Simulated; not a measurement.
Species: Cf34+. Configuration: [Kr] 4d10 4f14 5s2 5p2. Calculated with a radial shooting solver on a logarithmic mesh with Libxc functionals: Dirac Kohn-Sham, exchange-only PBE, spin-unpolarised, spherical densities, finite nucleus; open shells fill j = l - 1/2 first; Fermi nuclear charge, rms radius 5.84 fm (estimated from 0.836 A^(1/3) + 0.57 fm). Some entries of the table are withheld. Estimate them.

orbital  occ.  eigenvalue (hartree)  <r> (bohr)
1s1/2       2             -5004.785     0.01240
2s1/2       2             -989.5805     0.05115
2p1/2       2             -959.0862     0.04099
2p3/2       4             -765.4425     0.05206
3s1/2       2             -282.9875      0.1334
3p1/2       2             -268.7964      0.1247
3p3/2       4             -223.2860      0.1445
3d3/2       4             -200.8804      0.1240
3d5/2       6             -191.9783      0.1297
4s1/2       2             -101.5528      0.2864
4p1/2       2                   (1)      0.2831
4p3/2       4                   (2)      0.3196
4d3/2       4             -71.99102      0.3123
4d5/2       6             -69.70735      0.3226
4f5/2       6             -55.98871         (3)
4f7/2       8             -55.34381         (4)
5s1/2       2             -48.61032      0.5475
5p1/2       2             -45.71404      0.5562
5p3/2       0             -41.65309      0.6097
5d3/2       0             -37.12997      0.6288
5d5/2       0             -36.38356      0.6428
6s1/2       0             -28.90197      0.9005

Answer. 
(1) 4p1/2 eigenvalue (hartree): -94.95839
(2) 4p3/2 eigenvalue (hartree): -82.44876
(3) 4f5/2 <r> (bohr): 0.3026
(4) 4f7/2 <r> (bohr): 0.3074

The run behind this took 0.14 s (wall time) on one thread (processor not recorded).
